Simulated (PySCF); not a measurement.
HBrCdSe (SMILES [SeH][Cd][Br]), singlet, at a GFN2-xTB geometry (such geometries of metal compounds can be far from the true shape) (core potentials on Cd).

The PySCF input:
```python
from pyscf import gto, scf

mol = gto.Mole()
mol.atom = '''
    Cd   -0.046271   -0.479289    0.547981
    Br    1.722542   -0.731490   -1.120758
    Se   -1.634563    1.394203    0.336871
    H    -2.492790    1.205124    1.469809
'''
mol.basis = 'def2-svpd'
mol.ecp = {'Cd': 'def2-svpd'}
mol.charge = 0
mol.spin = 0
mol.verbose = 4
mol.max_memory = 1800
mol.build()

mf = scf.RHF(mol)
mf = mf.density_fit(auxbasis='def2-universal-jkfit')
mf.kernel()
```

### Question
What does this run give for the number of basis functions, nuclear repulsion energy, HOMO energy, total energy, Mulliken (on the basis functions themselves) charges in atom order, HOMO-LUMO gap?

### Answer

The number of basis functions is 124, the nuclear repulsion energy comes out as 465.7059 Eh and the HOMO energy comes out as -9.47 eV. The total energy comes out as -5139.144240 Ha and the Mulliken (on the basis functions themselves) charges in atom order is Cd1 1.10, Br2 -0.63, Se3 -0.59, H4 0.11. The HOMO-LUMO gap is 8.73 eV.
